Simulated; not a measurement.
Reactions of C2H8GaNSi (`C[SiH]1N[CH]1[GaH2]`).

Gas-phase electronic energies from the program, PBE0-D4/def2-TZVP geometries. CCSD(T)/CBS adds triple-zeta CCSD(T) − MP2 to the extrapolated MP2 energy (def2 sets, frozen cores). This one scheme is used for every species. DFT in def2-TZVPP. B3LYP here is the variant with VWN-RPA as its local correlation; programs differ in this. def2 core potentials past Kr. For Br, Ga, Sb outer-core shells are correlated without core-valence functions, which leaves a few kJ/mol of doubt a bond. Scalar relativity is left out up to krypton. Each species was taken in one conformer, which may not be the lowest.

```tsv
reaction	B3LYP-D4 (kJ/mol)	PBE-D4 (kJ/mol)	CCSD(T)/CBS(def2) (kJ/mol)
`C[Si@H]1N[C@@H]1[GaH2]` + H₂O → `[OH][GaH2]` + `C[SiH]1CN1`	-70	-63	-60
`C[Si@H]1N[C@@H]1[GaH2]` + `[OH][SbH2]` → `[GaH2][O][SbH2]` + `C[SiH]1CN1`	-80	-69	-74
`C[Si@H]1N[C@@H]1[GaH2]` + HBr → `[GaH2][Br]` + `C[SiH]1CN1`	-140	-132	-133
`C[Si@H]1N[C@@H]1[GaH2]` + `[OH][AlH2]` → `[AlH2][O][GaH2]` + `C[SiH]1CN1`	-83	-71	-75
`C[Si@H]1N[C@@H]1[GaH2]` + `F[SiH2]N[SiH3]` → `F[SiH2][N]([SiH3])[GaH2]` + `C[SiH]1CN1`	-61	-54	-60
```

Largest T1 diagnostic: 0.016, for `[GaH2][O][SbH2]`.

Wall-clock times of runs on species here: PBE0-D4/def2-TZVP vibrational analysis (10 runs), 0.8 s to 2.6 min each. They ran on 2 threads of various AMD EPYC, Arm Neoverse and Intel Xeon processors (where recorded), plus one NVIDIA H100 GPU for one of the runs. Some shared hosts and GPUs; development build.
